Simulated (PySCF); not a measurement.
All values below come from PBE-D3(BJ)/def2-TZVP (PySCF).

```python
import json, numpy as np
from pyscf import gto, dft
from fastk import lowrank_exchange
atoms = """
C     -1.273908    -1.380429    -0.738415
Si    -0.454335    -0.071048     0.005899
N     -1.225620     1.157796     0.916691
Si     1.856857     0.160134    -0.098115
H     -0.684856    -2.126380    -1.273245
H     -2.352132    -1.543061    -0.723698
H     -2.230943     1.209930     1.042036
H     -0.740412     1.980514     1.253335
H      2.244027     1.471719    -0.709100
H      2.474874     0.095457     1.264124
H      2.386448    -0.954631    -0.939513
"""
def scf(charge, spin, dm0=None):
    mol = gto.M(atom=atoms, basis='def2-tzvp', ecp={}, charge=charge, spin=spin, verbose=4, max_memory=5040)
    mf = dft.KS(mol, xc='pbe').density_fit(auxbasis="def2-universal-jkfit")
    mf.disp = 'd3bj'
    mf.grids.level = 3
    mf.conv_tol = 1e-8
    mf.max_cycle = 60
    mf.kernel(dm0)
    if not mf.converged:
        mf = mf.newton().run(mf.mo_coeff, mf.mo_occ).undo_soscf()
    return mf
mf = scf(0, 0)
lowrank_exchange(mf)  # same exchange matrices as the stock routine, built faster for response steps
e, occ = np.ravel(mf.mo_energy), np.ravel(mf.mo_occ)
ev = 27.211386245988
occupied, empty = np.sort(e[occ > 0]) * ev, np.sort(e[occ == 0]) * ev
print("highest occupied levels (eV):", np.round(occupied[-6:], 3))
print("lowest empty levels (eV):", np.round(empty[:6], 3))
res = dict(converged=bool(mf.converged), energy=mf.e_tot, dispersion=float(mf.get_dispersion()) if mf.do_disp() else 0.0, nlc=bool(mf.do_nlc()), nao=mf.mol.nao, cycles=mf.cycles,
           occupied=occupied[-8:].tolist(), empty=empty[:8].tolist(), dipole=mf.dip_moment().tolist(), s2=float(mf.spin_square()[0]),
           mulliken=mf.mulliken_pop(verbose=3)[1].tolist(), meta_lowdin=mf.mulliken_meta(verbose=3)[1].tolist())
mf.grids = dft.gen_grid.Grids(mf.mol).set(level=1).build()  # coarser grid for the response steps
for singlet, n in ((True, 6), (False, 3)):
    td = mf.TDA(); td.singlet = singlet; td.nstates = n; td.conv_tol = 1e-4; td.kernel(); td.analyze(verbose=3)
    res["singlets" if singlet else "triplets"] = dict(e=(td.e * ev).tolist(), converged=np.ravel(td.converged).tolist(), f=td.oscillator_strength().tolist() if singlet else None)
dm = mf.make_rdm1()
res["vertical"] = []
for charge, spin in [(1, 1)]:
    ion = scf(charge, spin, np.array([dm / 2, dm / 2]) if dm.ndim == 2 else dm.sum(0))
    res["vertical"].append(dict(charge=charge, spin=spin, energy=ion.e_tot, converged=bool(ion.converged), s2=float(ion.spin_square()[0]), homo=float(np.ravel(ion.mo_energy)[np.ravel(ion.mo_occ) > 0].max() * ev)))
json.dump(res, open("result.json", "w"))
```

Output (fastk is a local helper that only speeds up exchange builds; the second block of atomic charges is the meta-Löwdin one):

```
nuclear repulsion = 202.551626247602
number of shells = 76
number of NR pGTOs = 274
number of NR cGTOs = 178
basis = def2-tzvp
ecp = {}

******** <class 'pyscf.df.df_jk.DFRKS'> ********
method = DFRKS
initial guess = minao
damping factor = 0
level_shift factor = 0
DIIS = <class 'pyscf.scf.diis.CDIIS'>
diis_start_cycle = 1
diis_space = 8
diis_damp = 0
SCF conv_tol = 1e-08
SCF conv_tol_grad = None
SCF max_cycles = 60
direct_scf = False
XC library pyscf.dft.libxc version 7.1.2
    S. Lehtola, C. Steigemann, M. J. T. Oliveira, and M. A. L. Marques,  SoftwareX 7, 1–5 (2018)
XC functionals = pbe
    J. P. Perdew, K. Burke, and M. Ernzerhof,  Phys. Rev. Lett. 77, 3865 (1996)
    J. P. Perdew, K. Burke, and M. Ernzerhof,  Phys. Rev. Lett. 78, 1396 (1997)
    J. P. Perdew, K. Burke, and M. Ernzerhof,  Phys. Rev. Lett. 77, 3865 (1996)
    J. P. Perdew, K. Burke, and M. Ernzerhof,  Phys. Rev. Lett. 78, 1396 (1997)
radial grids:
    Treutler-Ahlrichs [JCP 102, 346 (1995); DOI:10.1063/1.469408] (M4) radial grids

becke partition: Becke, JCP 88, 2547 (1988); DOI:10.1063/1.454033
grids dens level: 3
symmetrized grids: False
small_rho_cutoff = 0
Initial guess from minao.
tot grids = 135040
Calc dispersion correction with DFTD3.
Parameters: xc=pbe, version=d3bj, atm=False
init E= -675.663960182227
  HOMO = -0.266717923869773  LUMO = -0.102259137277922  gap/eV = 4.47515
cycle= 1 E= -675.512695019958  delta_E= 0.151  |g|= 0.774  |ddm|= 2.49
  HOMO = -0.0897784227570959  LUMO = -0.0303526658529401  gap/eV = 1.61706
cycle= 2 E= -674.694745008363  delta_E= 0.818  |g|= 1.61  |ddm|= 2.12
  HOMO = -0.191845710606664  LUMO = -0.0422537706953496  gap/eV = 4.07060
cycle= 3 E= -675.622401356931  delta_E= -0.928  |g|= 0.365  |ddm|= 1.93
  HOMO = -0.175360837187824  LUMO = -0.0533342859521933  gap/eV = 3.32051
cycle= 4 E= -675.661030530906  delta_E= -0.0386  |g|= 0.19  |ddm|= 0.414
  HOMO = -0.174834955213043  LUMO = -0.058835476639445  gap/eV = 3.15651
cycle= 5 E= -675.668541747856  delta_E= -0.00751  |g|= 0.0591  |ddm|= 0.156
  HOMO = -0.173168878189749  LUMO = -0.0549807987406708  gap/eV = 3.21606
cycle= 6 E= -675.669568979602  delta_E= -0.00103  |g|= 0.0122  |ddm|= 0.0613
  HOMO = -0.174367852765652  LUMO = -0.0556959746345729  gap/eV = 3.22923
cycle= 7 E= -675.669607145863  delta_E= -3.82e-05  |g|= 0.00169  |ddm|= 0.0119
  HOMO = -0.174127346608266  LUMO = -0.0554687755774479  gap/eV = 3.22886
cycle= 8 E= -675.669607734827  delta_E= -5.89e-07  |g|= 0.000952  |ddm|= 0.0026
  HOMO = -0.174217967894787  LUMO = -0.0555595671458737  gap/eV = 3.22886
cycle= 9 E= -675.669608042679  delta_E= -3.08e-07  |g|= 0.000204  |ddm|= 0.00114
  HOMO = -0.174204027036513  LUMO = -0.0555493595472647  gap/eV = 3.22876
cycle= 10 E= -675.669608054468  delta_E= -1.18e-08  |g|= 3.1e-05  |ddm|= 0.00021
  HOMO = -0.174203016164633  LUMO = -0.0555489979497112  gap/eV = 3.22874
cycle= 11 E= -675.669608054798  delta_E= -3.31e-10  |g|= 6.3e-06  |ddm|= 3.55e-05
  HOMO = -0.174203240013863  LUMO = -0.0555488618682905  gap/eV = 3.22875
Extra cycle  E= -675.669608054788  delta_E= 1.09e-11  |g|= 8.79e-06  |ddm|= 1.45e-05
converged SCF energy = -675.669608054788
highest occupied levels (eV): [-8.988 -8.628 -8.584 -7.36  -7.159 -4.74 ]
lowest empty levels (eV): [-1.512 -0.866 -0.365  0.189  0.782  0.996]
Calc dispersion correction with DFTD3.
Parameters: xc=pbe, version=d3bj, atm=False
Dipole moment(X, Y, Z, Debye): -0.20165,  2.05392,  1.13829
 ** Mulliken atomic charges  **
charge of    0C =     -0.49877
charge of    1Si =      0.38481
charge of    2N =     -0.57973
charge of    3Si =     -0.01810
charge of    4H =      0.13398
charge of    5H =      0.12275
charge of    6H =      0.23438
charge of    7H =      0.23882
charge of    8H =     -0.01018
charge of    9H =     -0.00790
charge of   10H =     -0.00007
 ** Mulliken atomic charges  **
charge of    0C =     -0.67122
charge of    1Si =      0.59717
charge of    2N =     -0.68938
charge of    3Si =      0.15111
charge of    4H =      0.14539
charge of    5H =      0.13570
charge of    6H =      0.24718
charge of    7H =      0.24729
charge of    8H =     -0.05943
charge of    9H =     -0.05783
charge of   10H =     -0.04597
tot grids = 40432

******** <class 'pyscf.tdscf.rks.TDA'> for <class 'pyscf.df.df_jk.DFRKS'> ********
nstates = 6 singlet
deg_eia_thresh = 1.000e-03
wfnsym = None
conv_tol = 0.0001
eigh lindep = 1e-12
eigh level_shift = 0
eigh max_cycle = 100

Excitation energies (eV)
[3.90964103 4.5396195  4.57977868 4.94853376 5.53106096 6.09893674]

** Singlet excitation energies and oscillator strengths **
Excited State   1:      3.90964 eV    317.12 nm  f=0.0002
Excited State   2:      4.53962 eV    273.12 nm  f=0.0342
Excited State   3:      4.57978 eV    270.72 nm  f=0.1638
Excited State   4:      4.94853 eV    250.55 nm  f=0.0058
Excited State   5:      5.53106 eV    224.16 nm  f=0.0016
Excited State   6:      6.09894 eV    203.29 nm  f=0.0780

******** <class 'pyscf.tdscf.rks.TDA'> for <class 'pyscf.df.df_jk.DFRKS'> ********
nstates = 3 triplet
deg_eia_thresh = 1.000e-03
wfnsym = None
conv_tol = 0.0001
eigh lindep = 1e-12
eigh level_shift = 0
eigh max_cycle = 100

Excitation energies (eV)
[2.62394539 3.78423944 4.09732814]

** Triplet excitation energies and oscillator strengths **
Excited State   1:      2.62395 eV    472.51 nm  f=0.0000
Excited State   2:      3.78424 eV    327.63 nm  f=0.0000
Excited State   3:      4.09733 eV    302.60 nm  f=0.0000

nuclear repulsion = 202.551626247602
number of shells = 76
number of NR pGTOs = 274
number of NR cGTOs = 178
basis = def2-tzvp
ecp = {}

******** <class 'pyscf.df.df_jk.DFUKS'> ********
method = DFUKS
initial guess = minao
damping factor = 0
level_shift factor = 0
DIIS = <class 'pyscf.scf.diis.CDIIS'>
diis_start_cycle = 1
diis_space = 8
diis_damp = 0
SCF conv_tol = 1e-08
SCF conv_tol_grad = None
SCF max_cycles = 60
direct_scf = False
number electrons alpha = 24  beta = 23
XC library pyscf.dft.libxc version 7.1.2
    S. Lehtola, C. Steigemann, M. J. T. Oliveira, and M. A. L. Marques,  SoftwareX 7, 1–5 (2018)
XC functionals = pbe
    J. P. Perdew, K. Burke, and M. Ernzerhof,  Phys. Rev. Lett. 77, 3865 (1996)
    J. P. Perdew, K. Burke, and M. Ernzerhof,  Phys. Rev. Lett. 78, 1396 (1997)
    J. P. Perdew, K. Burke, and M. Ernzerhof,  Phys. Rev. Lett. 77, 3865 (1996)
    J. P. Perdew, K. Burke, and M. Ernzerhof,  Phys. Rev. Lett. 78, 1396 (1997)
radial grids:
    Treutler-Ahlrichs [JCP 102, 346 (1995); DOI:10.1063/1.469408] (M4) radial grids

becke partition: Becke, JCP 88, 2547 (1988); DOI:10.1063/1.454033
grids dens level: 3
symmetrized grids: False
small_rho_cutoff = 0
tot grids = 135040
Calc dispersion correction with DFTD3.
Parameters: xc=pbe, version=d3bj, atm=False
init E= -675.669608054787
  alpha nocc = 24  HOMO = -0.174202603287153  LUMO = -0.0555489189770663
  beta  nocc = 23  HOMO = -0.263108464671584  LUMO = -0.174202603287153

WARN: HOMO -0.174202603287153 >= LUMO -0.174202603287153

cycle= 1 E= -675.338048379424  delta_E= 0.332  |g|= 0.249  |ddm|= 0.429
  alpha nocc = 24  HOMO = -0.459042746345868  LUMO = -0.305389185581245
  beta  nocc = 23  HOMO = -0.467314554690606  LUMO = -0.457380280354521
  HOMO = -0.459042746346  LUMO = -0.457380280355  gap/eV = 0.04524
cycle= 2 E= -674.765496949859  delta_E= 0.573  |g|= 0.817  |ddm|= 0.831
  alpha nocc = 24  HOMO = -0.432392754778853  LUMO = -0.266753319824261
  beta  nocc = 23  HOMO = -0.475594101208288  LUMO = -0.394101920352703
  HOMO = -0.432392754779  LUMO = -0.394101920353  gap/eV = 1.04195
cycle= 3 E= -675.382335803606  delta_E= -0.617  |g|= 0.0991  |ddm|= 0.68
  alpha nocc = 24  HOMO = -0.432428476324603  LUMO = -0.249666239168423
  beta  nocc = 23  HOMO = -0.458947029351916  LUMO = -0.385525992626043
  HOMO = -0.432428476325  LUMO = -0.385525992626  gap/eV = 1.27628
cycle= 4 E= -675.390238077868  delta_E= -0.0079  |g|= 0.0343  |ddm|= 0.131
  alpha nocc = 24  HOMO = -0.43921973110711  LUMO = -0.250977202296934
  beta  nocc = 23  HOMO = -0.462378354287511  LUMO = -0.3836645374057
  HOMO = -0.439219731107  LUMO = -0.383664537406  gap/eV = 1.51173
cycle= 5 E= -675.390014114167  delta_E= 0.000224  |g|= 0.0418  |ddm|= 0.0537
  alpha nocc = 24  HOMO = -0.438850320408133  LUMO = -0.251115873966359
  beta  nocc = 23  HOMO = -0.460759751621138  LUMO = -0.38275506593212
  HOMO = -0.438850320408  LUMO = -0.382755065932  gap/eV = 1.52643
cycle= 6 E= -675.390951074044  delta_E= -0.000937  |g|= 0.0155  |ddm|= 0.0353
  alpha nocc = 24  HOMO = -0.439463505148267  LUMO = -0.250387521789879
  beta  nocc = 23  HOMO = -0.461924678036059  LUMO = -0.381900653744101
  HOMO = -0.439463505148  LUMO = -0.381900653744  gap/eV = 1.56636
cycle= 7 E= -675.391058151528  delta_E= -0.000107  |g|= 0.00475  |ddm|= 0.0127
  alpha nocc = 24  HOMO = -0.440041251528591  LUMO = -0.250913727128658
  beta  nocc = 23  HOMO = -0.462060546857413  LUMO = -0.382012050617988
  HOMO = -0.440041251529  LUMO = -0.382012050618  gap/eV = 1.57905
cycle= 8 E= -675.391075658841  delta_E= -1.75e-05  |g|= 0.00169  |ddm|= 0.00625
  alpha nocc = 24  HOMO = -0.440200226459713  LUMO = -0.250874323232939
  beta  nocc = 23  HOMO = -0.46210273344852  LUMO = -0.381966563526152
  HOMO = -0.44020022646  LUMO = -0.381966563526  gap/eV = 1.58462
cycle= 9 E= -675.391077332028  delta_E= -1.67e-06  |g|= 0.000323  |ddm|= 0.00172
  alpha nocc = 24  HOMO = -0.44020390268634  LUMO = -0.25084825386789
  beta  nocc = 23  HOMO = -0.462094154477692  LUMO = -0.381948330968356
  HOMO = -0.440203902686  LUMO = -0.381948330968  gap/eV = 1.58521
cycle= 10 E= -675.391077411249  delta_E= -7.92e-08  |g|= 0.000104  |ddm|= 0.000433
  alpha nocc = 24  HOMO = -0.440190217791374  LUMO = -0.250853202805583
  beta  nocc = 23  HOMO = -0.462094799884725  LUMO = -0.381940987821178
  HOMO = -0.440190217791  LUMO = -0.381940987821  gap/eV = 1.58504
cycle= 11 E= -675.391077419447  delta_E= -8.2e-09  |g|= 4.65e-05  |ddm|= 0.000158
  alpha nocc = 24  HOMO = -0.440212480294218  LUMO = -0.250864525318164
  beta  nocc = 23  HOMO = -0.462103962960947  LUMO = -0.381959598080794
  HOMO = -0.440212480294  LUMO = -0.381959598081  gap/eV = 1.58514
Extra cycle  E= -675.391077418344  delta_E= 1.1e-09  |g|= 7.04e-05  |ddm|= 0.000102
converged SCF energy = -675.391077418344  <S^2> = 0.75482684  2S+1 = 2.004821
```

Cost: about 2.9 core-minutes (a rough figure).
